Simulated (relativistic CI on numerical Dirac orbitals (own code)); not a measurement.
Radial Dirac CI calculation of I III.

Command:

```sh
python run_levels.py task.json out
```

Input:

```
atom I  Z=53  charge=2  electrons=51
nucleus A=127  rms_radius_fm=4.7500
hamiltonian dirac-coulomb  breit=on  qed=on  c_scale=1
orbitals kli  potential=per-configuration
slater_scale 1
correlation none
mixing on
grid step=0.0125 r_max=67.1
scf mixing=0.001 start=green max_iterations=74 tolerance=2e-08 node_fill=0.05
configurations
  [Kr] 4d10 5s2 5p3
  [Kr] 4d10 5s 5p4
  [Kr] 4d10 5s2 5p2 5d
  [Kr] 4d10 5p5
  [Kr] 4d10 5s2 5p 5d2
end
```

Output:

```
SCF 1: [Kr] 4d10 5s2 5p3
 iter      energy (Ha)   residual   last orbital (Ha)
    1     -7102.465536   1.77e+00     -1.45396
    2     -7102.505218   1.76e+00     -1.45297
    3     -7114.412801   2.41e-01     -1.00714
    4     -7114.409859   3.03e-01     -1.02717
    5     -7114.300119   2.79e-01     -0.98552
    6     -7114.692514   4.22e-02     -1.05110
    7     -7114.691284   4.95e-02     -1.05278
    8     -7114.693042   3.98e-02     -1.04890
    9     -7114.694510   6.31e-03     -1.03714
   10     -7114.694547   5.99e-03     -1.03721
   11     -7114.695043   4.09e-04     -1.04089
   12     -7114.695047   4.45e-04     -1.04088
   13     -7114.694998   2.41e-04     -1.04065
   14     -7114.695022   4.30e-06     -1.04073
   15     -7114.695022   1.97e-06     -1.04073
   16     -7114.695022   5.44e-06     -1.04073
   17     -7114.695022   2.73e-08     -1.04073
   18     -7114.695022   2.73e-08     -1.04073
   19     -7114.695022   3.20e-08     -1.04073
   20     -7114.695022   1.42e-09     -1.04073
SCF 2: [Kr] 4d10 5s 5p4
 iter      energy (Ha)   residual   last orbital (Ha)
    1     -7102.095914   1.76e+00     -1.45396
    2     -7102.135355   1.76e+00     -1.45296
    3     -7113.957469   2.45e-01     -1.00091
    4     -7113.947830   3.05e-01     -1.02082
    5     -7113.846899   2.79e-01     -0.97740
    6     -7114.232522   4.44e-02     -1.04806
    7     -7114.231440   5.06e-02     -1.04956
    8     -7114.233671   3.79e-02     -1.04405
      ... 51 steps not shown
SCF 5: [Kr] 4d10 5s2 5p 5d2
 iter      energy (Ha)   residual   last orbital (Ha)
    1     -7101.838148   1.73e+00     -0.73694
    2     -7101.876514   1.73e+00     -0.73643
    3     -7113.353251   2.60e-01     -0.53312
    4     -7113.326043   3.09e-01     -0.53987
    5     -7113.213252   3.13e-01     -0.52048
    6     -7113.605898   7.39e-02     -0.57340
    7     -7113.605720   7.44e-02     -0.57348
    8     -7113.614364   6.60e-03     -0.55899
    9     -7113.613804   1.20e-02     -0.55811
   10     -7113.613826   1.19e-02     -0.55803
   11     -7113.614843   1.52e-04     -0.56114
   12     -7113.614842   1.35e-04     -0.56112
   13     -7113.614845   1.58e-04     -0.56112
   14     -7113.614851   3.03e-06     -0.56106
   15     -7113.614851   2.86e-06     -0.56106
   16     -7113.614852   2.45e-06     -0.56106
   17     -7113.614852   8.22e-08     -0.56106
   18     -7113.614852   8.22e-08     -0.56106
   19     -7113.614852   3.29e-09     -0.56106
orbital energies (Ha): 4s -7.5238  4p1/2 -5.8562  4p3/2 -5.4595  4d3/2 -2.7797  4d5/2 -2.7175  5s -1.4708  5p1/2 -1.0862  5p3/2 -1.0407
configuration averages (Ha): Dirac-Coulomb, Breit, QED
  5s2 5p3                      -7114.695022    5.407251    3.605326
  5s 5p4                       -7114.235405    5.407285    3.604208
  5s2 5p2 5d                   -7114.177347    5.406494    3.605367
  5p5                          -7113.687555    5.407301    3.603054
  5s2 5p 5d2                   -7113.614852    5.405651    3.605400
levels: no., configuration, term, J, E (cm-1), weight
   1 5s2 5p3                4S*  3/2              0.0  0.90
   2 5s2 5p3                2D*  3/2          14943.3  0.72
   3 5s2 5p3                2D*  5/2          18990.1  0.99
   4 5s2 5p3                2P*  1/2          24701.8  0.97
   5 5s2 5p3                2P*  3/2          30554.4  0.67
   6 5s 5p4                 4P   5/2          81346.3  0.81
   7 5s 5p4                 4P   3/2          86568.5  0.81
   8 5s 5p4                 4P   1/2          88664.7  0.80
   9 5s 5p4                 2D   3/2         104109.7  0.41
  10 5s 5p4                 2D   5/2         107263.8  0.56
  11 5s2 5p2 5d             4F   3/2         111104.2  0.72
  12 5s2 5p2 5d             2P   3/2         112230.2  0.61
  13 5s2 5p2 5d             4F   5/2         112516.7  0.75
  14 5s2 5p2 5d             2P   1/2         114890.5  0.54
lowest total energy -7105.777912 Ha
end: converged
```

Against the reference input this run has: SCF mixing 0.001. The reference run ends at -7105.777912 Ha with Breit and QED terms. The iteration limit was 74 against 150. The change (SCF mixing 0.001) leaves the energy and the levels as they were.

With so few configurations and no correlation, terms lie too far apart (by 10 to 50 % or more near neutrality), their order can be wrong, and levels of other configurations are missing.
